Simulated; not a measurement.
`C=C=[CH][ZnH]` + H₂O → `C=C=CO` + `[ZnH2]` at 700 K and 1 bar (formal hydrolysis of a C–Zn bond).

Calculated with an electronic-structure code (gas phase, PBE0-D4/def2-TZVP geometries, no zero-point term in ΔE). CCSD(T)/CBS is the MP2 limit (def2-TZVPP, def2-QZVPP) plus CCSD(T) − MP2 in def2-TZVPP, frozen cores. This one scheme is used for every species. Scalar relativity is left out up to krypton. Each species was taken in one conformer, which may not be the lowest.

```csv
species,CCSD(T)/CBS energy (Eh),H − E (kJ/mol),S (J/(mol·K))
`C=C=[CH][ZnH]`,-1894.86314,196.5,402.2
H₂O,-76.37941,80.5,218.4
`C=C=CO`,-191.65809,214.7,362.1
`[ZnH2]`,-1779.54550,57.4,237.3
```

H − E and S are ideal-gas, rigid-rotor, harmonic terms from PBE0-D4/def2-TZVP, for one conformer and one mirror image of each species. 1 Eh = 2625.50 kJ/mol, R = 8.31446 J/(mol·K).

Problem. By hand: ΔE, ΔH, ΔS and ΔG.

Solution. ΔE = (-191.65809) + (-1779.54550) − (-1894.86314) − (-76.37941) = 0.03896 Eh = 102.3 kJ/mol. Δ(H − E) = 214.7 + 57.4 − 196.5 − 80.5 = -4.9, so ΔH = 97.4 kJ/mol. ΔS = 362.1 + 237.3 − 402.2 − 218.4 = -21.2 J/(mol·K). ΔG = 97.4 − 700 × (-21.2)/1000 = 112.2 kJ/mol.

Problem. By hand: the equilibrium constant, and the temperature at which ΔG would vanish if ΔH and ΔS stayed fixed.

Solution. log₁₀ K = −ΔG/(RT ln 10) = -8.4. ΔH and −TΔS have one sign here, so there is no such temperature.

ΔH outweighs TΔS. A doubt of 5 kJ/mol in ΔE shifts log₁₀ K by 0.4 here. Other conformers and mirror images would add mixing entropy, several J/(mol·K) or more a flexible species. These are equilibria of isolated gas molecules and say nothing of rates. Largest T1 diagnostic: 0.016 (customary marks: 0.02 for closed shells, 0.045 for open ones).

Wall-clock times of runs on species here (3 to 8 atoms): CCSD(T)/def2-QZVPP single point, 1.4 s; PBE0-D4/def2-TZVPP single point (4 runs), 0.2 to 3.7 s each; PBE0-D4/def2-TZVP relaxation (4 runs), 0.8 to 49 s each; MP2/def2-QZVPP single point, 15 s; CCSD(T)/def2-TZVPP single point (2 runs), 0.3 to 46 s each; PBE0-D4/def2-TZVP vibrational analysis (4 runs), 0.8 s to 2.4 min each. They ran on 2 threads of AMD EPYC 7B13 or Arm Neoverse V1 (where recorded). Some hosts were shared, and the program was a development build.
